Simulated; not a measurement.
A set of 12 reactions (isomerisation), with CCSD(T)/CBS values in kJ/mol:

| reaction | ΔE |
| --- | --- |
| `CC1COC1` → `C=CCCO` | -39.3 |
| `C[Se][AlH][OH]` → `[CH3][Al]([OH])[SeH]` | -59.3 |
| `F[SiH]1C=NC1` → `FC1=N[SiH2]C1` | 89.6 |
| `C[SiH](N)[AlH2]` → `N[CH]([AlH2])[SiH3]` | 134.8 |
| `OC(S)O[SiH3]` → `OCO[SiH2]S` | -119.2 |
| `[F][GeH]1[CH2]C[CH2]1` → `F[C@H]1C[C@@H]1[GeH3]` | 194.2 |
| `[SiH3]C1BN[SiH2]1` → `C[SiH]1[SiH2]B1N` | 182.7 |
| `C=C1B(Cl)C1C` → `C=C1BCC1Cl` | 46.3 |
| `O[SiH](O)/C=C/[SiH3]` → `O[SiH2]/C=C\[SiH2]O` | 17.7 |
| `N[SiH](F)P` → `F[SiH2]NP` | 44.5 |
| `CCCC(C)=O` → `C1CCOCC1` | 23.4 |
| `[CH3][AlH][SiH2]CF` → `CC[SiH](F)[AlH2]` | -159.6 |

Computed with an electronic-structure code on PBE0-D4/def2-TZVP structures; ΔE is electronic, products minus reactants. CBS: MP2 limit from def2 TZ/QZ plus the TZ coupled-cluster correction, frozen cores. Double bonds are as drawn, so ΔE can hold a change between cis and trans. Functionals use def2-TZVPP. B3LYP here is the variant with VWN-RPA as its local correlation; programs differ in this. For Ge, Se outer-core shells are correlated without core-valence functions, which leaves a few kJ/mol of doubt a bond. Scalar relativity is left out up to krypton. One conformer a species, not always the lowest. Close contacts that the SMILES don't draw, and that count in the energies: N···Si 2.33 Å in `F[SiH]1C=NC1`; F···Al 2.06 Å in `[CH3][AlH][SiH2]CF`.

Problem. Give the mean, mean absolute and largest difference (level minus CCSD(T)/CBS, kJ/mol) for: PBE-D4, r2SCAN-D4, B3LYP-D4, ωB97M-V, B2PLYP, PBE, r2SCAN, HF/def2-TZVPP, MP2/def2-TZVPP, CCSD/def2-TZVPP, HF/def2-QZVPP, MP2/def2-QZVPP, SCS-MP2/def2-QZVPP, MP2/CBS(def2). (Best estimate.)

Solution. Computed: 
| level | mean | mean absolute | largest |
| --- | --- | --- | --- |
| PBE-D4 | -2.2 | 12.5 | -48.5 |
| r2SCAN-D4 | -1.2 | 8.9 | -23.4 |
| B3LYP-D4 | -1.3 | 5.9 | -12.6 |
| ωB97M-V | -0.6 | 5.7 | -13.3 |
| B2PLYP | 0.2 | 3.6 | 10.4 |
| PBE | -1.8 | 13.1 | -52.8 |
| r2SCAN | -1.1 | 9.0 | -24.2 |
| HF/def2-TZVPP | -0.6 | 11.8 | 36.6 |
| MP2/def2-TZVPP | 1.0 | 4.3 | 15.2 |
| CCSD/def2-TZVPP | -0.4 | 2.8 | -6.3 |
| HF/def2-QZVPP | -0.4 | 12.2 | 39.8 |
| MP2/def2-QZVPP | 1.3 | 4.2 | 17.5 |
| SCS-MP2/def2-QZVPP | 1.5 | 5.0 | 21.7 |
| MP2/CBS(def2) | 1.3 | 4.0 | 17.4 |

The largest T1 diagnostic in the set is 0.015, for `C[SiH]1[SiH2]B1N` (customary mark 0.02).

CCSD(T)/CBS is a level of theory with its own doubt, and the functionals carry their triple-zeta basis error, so these figures describe this set and don't rank the functionals.

Wall times of runs on species here (9 to 16 atoms): PBE-D4/def2-TZVPP single point (24 runs), 1.8 to 63 s each on 2 to 4 threads, plus one NVIDIA H100 GPU for 4 of the runs; r2SCAN-D4/def2-TZVPP single point (24 runs), 3.7 to 48 s each on 2 to 4 threads, plus one NVIDIA H100 GPU for 4 of the runs; MP2/def2-QZVPP single point (24 runs), 6.5 to 38 s each on 2 to 4 threads, plus one NVIDIA H100 GPU for 4 of the runs; PBE0-D4/def2-TZVP vibrational analysis (8 runs), 1.9 to 3.6 min each on 2 to 4 threads. They ran on various AMD EPYC and Arm Neoverse processors (where recorded). Some hosts and some GPUs were shared, and the program was a development build.
